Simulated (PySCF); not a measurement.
Input for PySCF:
```python
from pyscf import gto, scf, dft, solvent

mol = gto.M(
    atom='''
C     1.954309   -0.607659   -0.337165
C     0.866207    0.285452   -0.119794
F     1.076853    1.535113    0.357532
C    -0.559710   -0.161742   -0.018098
F    -0.833159   -0.799041    1.148149
F    -1.426097    0.845306   -0.109924
F    -0.853876   -1.045283   -0.984868
H     2.389064   -0.726959   -1.316210
H     2.372608   -1.194203    0.468549
''',
    basis='6-31g',
    charge=0,
    spin=2,
    verbose=4,
)

mf = dft.UKS(mol)
mf.xc = 'm062x'
mf = mf.PCM()
mf.with_solvent.method = 'C-PCM'
mf.with_solvent.eps = 32.613
mf.kernel()
mf.analyze()
```

Q: What does this run give for the <S^2>, nuclear repulsion energy, total energy, HOMO energy, number of basis functions, dipole moment?

A: 
```
Property                         Result
-------------------------  ------------
<S^2>                             2.004
nuclear repulsion energy    328.8565 Eh
total energy               -514.4479 Eh
HOMO energy                    -8.05 eV
number of basis functions            67
dipole moment                    3.38 D
```

These values belong to the state on which the SCF converged, which isn't shown to be the lowest.
